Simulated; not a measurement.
Reactions of `[Li][O]C`.

Gas-phase electronic energies from the program, PBE0-D4/def2-TZVP geometries. CBS: MP2 limit from def2 TZ/QZ plus the TZ coupled-cluster correction, frozen cores. This one scheme is used for every species, atoms too. Functionals use def2-TZVPP. Open shells (•) are unrestricted, without spin–orbit coupling. Spin–orbit coupling would lower the free atoms: a little for C, O. def2 core potentials past Kr. For Br, Ge, I, Li outer-core shells are correlated without core-valence functions, so the limit isn't a true one: a few kJ/mol of doubt a bond, and 10 to 20 or more in all where bonds break to atoms. Scalar relativity is left out up to krypton. Each species was taken in one conformer, which may not be the lowest.

```csv
reaction,PBE0-D4 (kcal/mol),ωB97M-V (kcal/mol),PBE-D4 (kcal/mol)
`[Li][O]C` → `[CH2]` (triplet) + `[Li][OH]`,91.5,92.1,94.0
`[Li][O]C` → `[LiH]` + `C=O`,62.8,59.4,61.2
`[Li][O]C` → Li• + `C[O]`•,84.4,91.4,87.1
`[Li][O]C` + `O=C/C=C\O` → `[Li-]1[O]C=CC=[O+]1` + CH₃OH,-37.0,-36.8,-34.2
`[Li][O]C` + `NB(Cl)Cl` → `CNB(Cl)Cl` + `[Li][OH]`,-5.0,-5.2,-4.8
`[Li][O]C` + HBr → `[Li][Br]` + CH₃OH,-28.9,-28.5,-25.3
`[Li][O]C` + `[GeH3][I]` → `[Li][I]` + `C[O][GeH3]`,-12.7,-14.0,-9.7
`[Li][O]C` → C• + 3 H• + Li• + O•,488.0,494.2,500.8
`[Li][O]C` → `[CH3]`• + `[Li][O]`•,99.8,100.9,104.5
`[Li][O]C` + `N[SiH](O)Br` → `CN[SiH](O)Br` + `[Li][OH]`,-2.6,-2.8,-2.3
```

(1) Give the CCSD(T)/CBS values in the same order. (Estimate.)

Largest T1 diagnostic: 0.019, for `C[O]`•.

## Answers

(1) Computed: 90.2, 61.3, 94.4, -36.5, -6.7, -29.0, -14.5, 494.1, 101.7, -4.0 kcal/mol.

Wall times of runs on species here (2 to 11 atoms): PBE0-D4/def2-TZVPP single point (20 runs), 0.2 to 6.5 s each; PBE0-D4/def2-TZVP vibrational analysis (19 runs), 1.3 s to 3.9 min each. They ran on 2 to 4 threads of various AMD EPYC, Arm Neoverse and Intel Xeon processors (where recorded). Some hosts were shared, so the times are rough. The program was a development build.
